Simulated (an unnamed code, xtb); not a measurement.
One start, two levels: C2H4Ga2 (intended: SMILES [GaH2][C]#[C][GaH2]), every atom displaced at random, sigma 0.45 A.

```xyz
8

Ga    -0.2418     2.1771    -0.5359
C     -0.4271     0.4961    -0.9732
C     -0.1546    -0.5861     0.1168
Ga     1.6452    -1.7575     0.9352
H      0.4215     2.3389    -2.2484
H     -1.8739     2.4302    -1.6394
H     -0.3350    -3.0971     1.4323
H      0.9657    -2.0017     2.9125
```
Charge 0, spin multiplicity 1.

With GFN2-xTB as run in xtb 6.7.1 the first stationary point (very flat minimum (lowest mode 16 cm⁻¹; its symmetry is not resolved)) lies 197.3 kcal/mol below the start; it ends as a complex of C2H2Ga2 + H2 (closest contact C3···H7 2.4 Å).

Question: What does PBE0/def2-TZVP, restricted (unnamed code) give from the same start?

Answer: A different structure: the first stationary point (minimum) lies 291.5 kcal/mol below the start; the intended bonds are there; point group D2d.
Distances (Å): Ga1–C2 1.915, Ga1–H5 1.561, Ga1–H6 1.561, C2–C3 1.223, C3–Ga4 1.915, Ga4–H7 1.561, Ga4–H8 1.561; angles (°): C2–Ga1–H5 118.2, C2–Ga1–H6 118.2, H5–Ga1–H6 123.7, Ga1–C2–C3 180.0, C2–C3–Ga4 179.9, C3–Ga4–H7 118.2, C3–Ga4–H8 118.2, H7–Ga4–H8 123.7. GFN2-xTB: Distances between the pieces and their soft modes are only loosely converged. Bonds are judged by distance (1.2 times the sum of covalent radii, 1.32 for bridging hydrogen, 1.5 where pieces are held stiffly; atoms across a flat four-ring of two O, N, S or halogen bridges, and doubly bridged s-block atoms, are not joined).
